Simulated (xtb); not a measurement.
xtb input (GFN-FF):

```bash
xtb mol.xyz --gfnff --opt tight --chrg 0 --uhf 0
```
mol.xyz:
```
4

Hf     0.01372023    -0.14374575     0.23134662
O     -0.01806512    -1.57970964    -0.81752610
O      0.70701614     1.44778047    -0.67047479
O     -0.81243306     1.42564092    -0.59411871
```

Output:

```
           -------------------------------------------------
          |                Calculation Setup                |
           -------------------------------------------------

          ==================== Thresholds ====================
          CN  :   150.00000
          rep :   500.00000
          disp:  2500.00000
          HB1 :   250.00000
          HB2 :   450.00000

          Pauling EN used:
          Z : 8  EN :  3.44
          Z :72  EN :  1.30
          electric field strengths (au): 0.000

           -------------------------------------------------
          |           Force Field Initialization            |
           -------------------------------------------------

          distances ...
          ----------------------------------------
          generating topology and atomic info file ...
          pair mat ...
          computing topology distances matrix with Floyd-Warshall algo ...
          making topology EEQ charges ...
          #fragments for EEQ constrain: 1
          ----------------------------------------
          generating topology and atomic info file ...
          pair mat ...
          computing topology distances matrix with Floyd-Warshall algo ...
          making topology EEQ charges ...
          #fragments for EEQ constrain: 1
          rings ...
          # BATM   0
          # H in HB   0
          doing iterative Hueckel for 2 subsystem(s) ...

  atom   neighbors  erfCN metchar sp-hybrid imet pi  qest     coordinates
    1  Hf      3    2.79   0.01         2    2    0   0.522    0.025927   -0.271640    0.437182
    2  O       1    0.98   0.00         2    0    0  -0.261   -0.034138   -2.985219   -1.544900
    3  O       2    1.78   0.00         3    0    1  -0.131    1.336067    2.735909   -1.267014
    4  O       2    1.78   0.00         3    0    1  -0.131   -1.535276    2.694071   -1.122722

          #atoms :   4
          #bonds :   4
          #angl  :   5
          #tors  :   2
          #nmol  :   1
          #optfrag :   1
           -------------------------------------------------
          |                   G F N - F F                   |
          |          A general generic force-field          |
          |                  Version 1.0.3                  |
           -------------------------------------------------
          Number of HB bonds (bound hydrogen)     0
          Number of HB bonds (unbound hydrogen)   0
          Number of XB bonds                      0

 E+G (total)                   0 d,  0 h,  0 min,  0.000 sec
[...]

   *** GEOMETRY OPTIMIZATION CONVERGED AFTER 9 ITERATIONS ***

------------------------------------------------------------------------
 total energy gain   :        -0.0041774 Eh       -2.6214 kcal/mol
 total RMSD          :         0.2774606 a0        0.1468 Å
 total power (kW/mol):        -1.2186537 (step)-8927.1683 (real)
------------------------------------------------------------------------

 ANCopt (total)                0 d,  0 h,  0 min,  0.001 sec
 optimizer setup                ...        0 min,  0.000 sec (  7.572%)
 model hessian                  ...        0 min,  0.000 sec ( 10.139%)
 ANC generation                 ...        0 min,  0.000 sec (  6.341%)
 coordinate transformation      ...        0 min,  0.000 sec (  2.289%)
 single point calculation       ...        0 min,  0.000 sec ( 17.238%)
 optimization log               ...        0 min,  0.000 sec ( 14.704%)
 hessian update                 ...        0 min,  0.000 sec (  1.417%)
 rational function              ...        0 min,  0.000 sec ( 20.471%)

================
 final structure:
================
4
 xtb: 6.7.1
Hf           0.00368543374820       -0.12530718420503        0.03700530285766
O           -0.01146526429968       -1.73131008981273       -0.73014890016857
O            0.74588817296946        1.51490278352277       -0.61885983960014
O           -0.84787015241798        1.49168049049499       -0.53876954308895

 Bond Distances (Angstroems)
 ---------------------------
Hf1-O2=1.7799        Hf1-O3=1.9161        Hf1-O4=1.9161        O2-Hf1=1.7799        O3-Hf1=1.9161        O3-O4=1.5959
O4-Hf1=1.9161        O4-O3=1.5959
 O  O  Rav=1.5959 sigma=0.0000  Rmin=1.5959  Rmax=1.5959     1
 Hf O  Rav=1.8707 sigma=0.0642  Rmin=1.7799  Rmax=1.9161     3

 selected bond angles (degree)
 --------------------
O3-Hf1-O2=128.91               O4-Hf1-O2=128.91               O4-Hf1-O3= 49.22               O4-O3-Hf1= 65.39
O3-O4-Hf1= 65.39

 selected dihedral angles (degree)
 ---------------------------------
O4-O3-Hf1-O2=111.70           O3-O4-Hf1-O2=248.30
           -------------------------------------------------
          |                Final Singlepoint                |
           -------------------------------------------------
         :::::::::::::::::::::::::::::::::::::::::::::::::::::
         ::                     SUMMARY                     ::
         :::::::::::::::::::::::::::::::::::::::::::::::::::::
         :: total energy              -0.649748036614 Eh    ::
         :: gradient norm              0.000299149747 Eh/a0 ::
         ::.................................................::
         :: bond energy               -0.457513570452 Eh    ::
         :: angle energy               0.013119453776 Eh    ::
         :: torsion energy             0.001251660599 Eh    ::
         :: repulsion energy           0.008779418549 Eh    ::
         :: electrostat energy        -0.214185161369 Eh    ::
         :: dispersion energy         -0.001199837716 Eh    ::
         :: HB energy                  0.000000000000 Eh    ::
         :: XB energy                  0.000000000000 Eh    ::
         :: bonded atm energy          0.000000000000 Eh    ::
         :: external energy            0.000000000000 Eh    ::
         :: add. restraining           0.000000000000 Eh    ::
         :: total charge              -0.000000000000 e     ::
         :::::::::::::::::::::::::::::::::::::::::::::::::::::

           -------------------------------------------------
          |                Property Printout                |
           -------------------------------------------------

molecular dipole:
                 x           y           z       tot (Debye)
 q only:        0.064      -0.314       1.177       3.100
           -------------------------------------------------
          |                Geometry Summary                 |
           -------------------------------------------------

      molecular mass/u    :      226.4831935
   center of mass at/Å    :       -0.0051098      -0.0086622      -0.1041951
  moments of inertia/u·Å² :        0.3674895E+02   0.1401738E+03   0.1441757E+03
rotational constants/cm⁻¹ :        0.4587242E+00   0.1202624E+00   0.1169243E+00

 * 3 selected distances

     #   Z          #   Z                                           value/Å
     1  72 Hf       2   8 O                                       1.7798879 (min)
     1  72 Hf       3   8 O                                       1.9160672
     1  72 Hf       4   8 O                                       1.9160672 (max)

 * 1 distinct bonds (by element types)

   Z      Z             #   av. dist./Å        max./Å        min./Å
   8 O   72 Hf          3     1.8706741     1.9160672     1.7798879

optimized geometry written to: xtbopt.xyz

           -------------------------------------------------
          | TOTAL ENERGY               -0.649748036614 Eh   |
          | GRADIENT NORM               0.000299149747 Eh/α |
           -------------------------------------------------
########################################################################
[WARNING] Runtime exception occurred
-1- gfnff_setup: Could not read topology file.
########################################################################

------------------------------------------------------------------------
------------------------------------------------------------------------
Note: The following floating-point exceptions are signalling: IEEE_UNDERFLOW_FLAG IEEE_DENORMAL
normal termination of xtb
 total:
 SCF:
 ANC optimizer:
```
